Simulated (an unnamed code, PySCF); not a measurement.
Dimer: H3NSe (SMILES N[SeH]) (first 5 atoms) with HF (SMILES F); geometry from B3LYP-D3(BJ)/def2-TZVP.
(charge 0, multiplicity 1):
| atom | x (Å) | y (Å) | z (Å) |
|---|---|---|---|
| N | -1.0014 | 0.6000 | 0.7596 |
| Se | -0.2006 | -0.9469 | 0.0494 |
| H | -0.8263 | 1.3977 | 0.1597 |
| H | -2.0012 | 0.4682 | 0.8594 |
| H | -0.9287 | -0.9973 | -1.2400 |
| F | 0.0790 | 1.0336 | 3.1501 |
| H | -0.3181 | 0.8896 | 2.2919 |

Interaction energies are E(AB) − E(A) − E(B) at the monomers' geometry in the complex; basis-set methods are counterpoise corrected.

Cores are frozen in the correlated methods. Filled d and f shells under p-block atoms count as core. CBS(a, b) extrapolates the correlation energy as X⁻³ and adds the Hartree–Fock energy of set b.

Run with the unnamed code; PySCF for the dispersion terms. Values without a source in brackets are computed.

PBE/def2-TZVPPD gives -48.2 kJ/mol for the interaction energy.

Problem. Where do these levels fall relative to PBE: PBE-D3(BJ)/def2-TZVPPD, r2SCAN/def2-TZVPPD, B3LYP/def2-TZVPPD, wB97M-V/def2-TZVPPD, B2PLYP/def2-TZVPPD, MP2/CBS(aug-cc-pVTZ, aug-cc-pVQZ), MP2/CBS(aug-cc-pVTZ, aug-cc-pVQZ) + ΔCCSD(T)/aug-cc-pVTZ.

Solution. PBE-D3(BJ)/def2-TZVPPD -3.1; r2SCAN/def2-TZVPPD -1.1; B3LYP/def2-TZVPPD 3.1; wB97M-V/def2-TZVPPD 1.5; B2PLYP/def2-TZVPPD 3.0; MP2/CBS(aug-cc-pVTZ, aug-cc-pVQZ) 1.3; MP2/CBS(aug-cc-pVTZ, aug-cc-pVQZ) + ΔCCSD(T)/aug-cc-pVTZ 2.3 kJ/mol. 5 of 7 lie above PBE; the widest gaps are to PBE-D3(BJ)/def2-TZVPPD (below) and B3LYP/def2-TZVPPD (above).
